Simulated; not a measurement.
This singlet lies 2.52 eV below the relaxed triplet at the level frozen-core CCSD(T)/cc-pVTZ // B3LYP-D3(BJ)/def2-TZVP.

Species: CClGeN, SMILES `[C-]#[N+][Ge][Cl]` (lower singlet) (charge 0, multiplicity 1).

**Question.** Give a relaxed geometry from B3LYP-D3(BJ)/def2-TZVP.

**Answer.** the end point of this relaxation (outside a Z-matrix the atoms follow the SMILES, hydrogens last).
Cartesian coordinates (Å) in one orientation:
```xyz
4

C     -1.930    -0.398     0.113
N     -0.848    -0.012    -0.145
Ge     0.688     1.035    -0.521
Cl     2.090    -0.625    -0.807
```
